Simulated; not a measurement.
C4H7Al can be A, `C[C]1([AlH2])C=C1`, or B, `C[C]1=C[CH2][AlH]1`.

Gas-phase electronic energies from the program, PBE0-D4/def2-TZVP geometries. CCSD(T)/CBS adds triple-zeta CCSD(T) − MP2 to the extrapolated MP2 energy (def2 sets, frozen cores). Functionals use def2-TZVPP.

Task: Which isomer does CCSD(T)/CBS put lower? Give the gap. (Best estimate.)

Result: The calculation gave: B, by 47.4 kcal/mol.

Task: Give E(B) − E(A) in kcal/mol with r2SCAN-D4, MP2/def2-TZVPP, CCSD/def2-TZVPP, PBE0-D4, CCSD(T)/def2-TZVPP, B2PLYP, ωB97M-V. (Best estimate.)

Result: the program gave: r2SCAN-D4 -49.0, MP2/def2-TZVPP -47.5, CCSD/def2-TZVPP -47.8, PBE0-D4 -48.9, CCSD(T)/def2-TZVPP -47.7, B2PLYP -47.9, ωB97M-V -47.8. None reverses the order clearly.

Largest T1 diagnostic: 0.011.

From PBE to PBE0 (25 % exact exchange), in def2-TZVPP and without D4, E(B) − E(A) moves by −1.4 kcal/mol.

Wall times of runs on species here (12 atoms): PBE0-D4/def2-TZVPP single point (2 runs), 2.9 to 3 s each; CCSD(T)/def2-TZVPP single point (2 runs), 2 to 2.3 min each. They ran on 4 threads of Arm Neoverse V1. The hosts were shared, so the times are rough. The program was a development build.
